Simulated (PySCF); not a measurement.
## Worked example: dipole moment from atomic charges

Al(H)2(OH)(NH3) (AlH₆NO), SMILES N.[OH][AlH2] (of its parts, which are bonded in the computed structure), neutral, multiplicity 1. Atoms are numbered in the order given.

```xyz
9

Al     0.6695    -0.2692     0.0000
H      1.4877    -0.1613     1.3659
H      1.4877    -0.1613    -1.3659
O     -0.7890    -1.2122     0.0000
H     -0.8222    -2.1676     0.0000
N     -0.3907     1.4818     0.0000
H     -0.9920     1.4948    -0.8193
H      0.1747     2.3249     0.0000
H     -0.9920     1.4948     0.8193
```
Charge 0, spin multiplicity 1.

Geometry: B3LYP-D3(BJ)/def2-TZVP. The geometry has at least one imaginary mode, so it is a saddle point at that level.

Charges (e) from PySCF with r2SCAN/def2-TZVPD:

```
atom  ESP fit     IAO
----  -------  ------
Al1     0.851   0.817
H2     -0.347  -0.274
H3     -0.347  -0.274
O4     -0.843  -0.885
H5      0.397   0.359
N6     -0.667  -0.648
H7      0.330   0.303
H8      0.296   0.299
H9      0.330   0.303
```

The dipole moment of the full density is 4.11 D.

Task: What dipole moment does each set of point charges give, and which comes closer to that of the density?

Result: 
μ = Σ q r, and 1 e Å = 4.8032 D.
ESP fit: Σ q r = (-0.466, 0.731, 0.000) e Å, |μ| = 4.16 D.
IAO: Σ q r = (-0.161, 0.804, 0.000) e Å, |μ| = 3.94 D.
ESP fit comes closer in size. Point charges leave out the atoms' own dipoles (lone pairs, polarised bonds); fits to the potential absorb them, partitions of the density don't.
